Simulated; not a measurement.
CH6FNOSi can be A, `CO[SiH](N)F`, or B, `NC(F)[SiH2]O`.

Calculated with an electronic-structure code (gas phase, PBE0-D4/def2-TZVP geometries, no zero-point term in ΔE). CBS: MP2 limit from def2 TZ/QZ plus the TZ coupled-cluster correction, frozen cores. Functionals use def2-TZVPP. B3LYP here is the variant with VWN-RPA as its local correlation; programs differ in this. Each species was taken in one conformer, which may not be the lowest.

(1) Which is lower in electronic energy at CCSD(T)/CBS, and by how much? (An estimate is asked.)

(2) Give E(B) − E(A) in kJ/mol with PBE0-D4, ωB97M-V, B3LYP-D4, B3LYP, MP2/def2-TZVPP, B2PLYP, HF/def2-TZVPP. (Estimate.)

Largest T1 diagnostic: 0.012.

## Answers

(1) The calculation gave: A, by 284.4 kJ/mol.

(2) Computed: PBE0-D4 265.7, ωB97M-V 275.9, B3LYP-D4 274.8, B3LYP 274.8, MP2/def2-TZVPP 289.9, B2PLYP 282.0, HF/def2-TZVPP 301.4. None reverses the order clearly.

From PBE to PBE0 (25 % exact exchange), in def2-TZVPP and without D4, E(B) − E(A) moves by +14.0 kJ/mol. In def2-TZVPP, CCSD(T) changes the Hartree–Fock value by −19.9 kJ/mol (the triples alone add −4.3 kJ/mol) and MP2 changes it by −11.4 kJ/mol.

Wall-clock times of runs on species here (11 atoms): PBE0-D4/def2-TZVPP single point (2 runs), 1.5 to 2.7 s each; CCSD(T)/def2-TZVPP single point (2 runs), 45 s to 2.8 min each. They ran on 4 threads of Arm Neoverse V1 (where recorded). Some hosts were shared, so the times are rough. The program was a development build.
